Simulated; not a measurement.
Np14+, 79 electrons, occupied as [Xe] 4f14 5d10 6s1 (the NIST ground configuration).

Method: non-relativistic Kohn-Sham, PBE, spin-polarised, spherical densities, point nucleus; open shells are filled with parallel spins first (spin-orbit coupling, left out, can overturn this in heavy ions); relativity is left out, which matters for an element this heavy; computed with a radial shooting solver on a logarithmic mesh with Libxc functionals.

Energy parts (hartree):
| part | energy |
|---|---|
| total | -26285.1278 |
| kinetic | 26280.3638 |
| electron-nucleus | -61665.0128 |
| Hartree | 9533.8247 |
| exchange-correlation | -434.3036 |

Orbitals (lengths in bohr, moments of r in powers of bohr):
| orbital | occ. | eigenvalue (hartree) | <1/r> | <r^4> |
|---|---|---|---|---|
| 1s up | 1 | -3784.188 | 92.44 | 3.138e-07 |
| 1s down | 1 | -3784.185 | 92.44 | 3.138e-07 |
| 2s up | 1 | -664.8043 | 21.93 | 0.00004903 |
| 2s down | 1 | -664.8025 | 21.93 | 0.00004903 |
| 2p up | 3 | -643.6977 | 21.98 | 0.00003037 |
| 2p down | 3 | -643.6958 | 21.98 | 0.00003037 |
| 3s up | 1 | -174.5145 | 8.643 | 0.001571 |
| 3s down | 1 | -174.5126 | 8.643 | 0.001571 |
| 3p up | 3 | -164.1755 | 8.608 | 0.001362 |
| 3p down | 3 | -164.1735 | 8.608 | 0.001362 |
| 3d up | 5 | -144.8613 | 8.560 | 0.0008673 |
| 3d down | 5 | -144.8594 | 8.560 | 0.0008673 |
| 4s up | 1 | -50.56147 | 3.925 | 0.03007 |
| 4s down | 1 | -50.55816 | 3.925 | 0.03007 |
| 4p up | 3 | -45.77229 | 3.849 | 0.03085 |
| 4p down | 3 | -45.76888 | 3.850 | 0.03084 |
| 4d up | 5 | -36.84219 | 3.701 | 0.03185 |
| 4d down | 5 | -36.83874 | 3.701 | 0.03184 |
| 4f up | 7 | -24.47214 | 3.471 | 0.03185 |
| 4f down | 7 | -24.46877 | 3.471 | 0.03183 |
| 5s up | 1 | -17.40245 | 1.856 | 0.4874 |
| 5s down | 1 | -17.39182 | 1.857 | 0.4857 |
| 5p up | 3 | -15.50234 | 1.775 | 0.5720 |
| 5p down | 3 | -15.49033 | 1.777 | 0.5693 |
| 5d up | 5 | -12.13852 | 1.604 | 0.8281 |
| 5d down | 5 | -12.12210 | 1.607 | 0.8211 |
| 6s up | 1 | -8.22215 | 0.9663 | 5.789 |
| 6s down | 0 | -8.16412 | 0.9681 | 5.736 |
| 6p up | 0 | -7.48173 | 0.9166 | 7.141 |
| 6p down | 0 | -7.42179 | 0.9187 | 7.058 |
| 7s up | 0 | -4.88265 | 0.6040 | 39.20 |

The highest occupied level is 6s up at -223.74 eV. Spin moment in Bohr magnetons: 1. Summed over all electrons, <r^2> = 19.69 bohr^2, which gives a Langevin (diamagnetic) susceptibility term of -15.6 x 10^-6 cm^3/mol. Virial ratio -V/T = 2.00018. The spin density at the nucleus is 145.8 e/bohr^3 (1s 0.3, 2s 0.1, 3s 0.1, 4s 0.0, 5s -0.4, 6s 145.8). For comparison, the ionisation energy in NIST's Atomic Spectra Database is 252 eV (theoretical). In exact Kohn-Sham theory the highest level is minus the ionisation energy; the functional's error, spin-orbit coupling or QED terms that a run lacks, the filling of open shells and the uncertainty of a tabulated value can all part the two.

The calculation behind this took 0.27 s on one thread (processor not recorded).
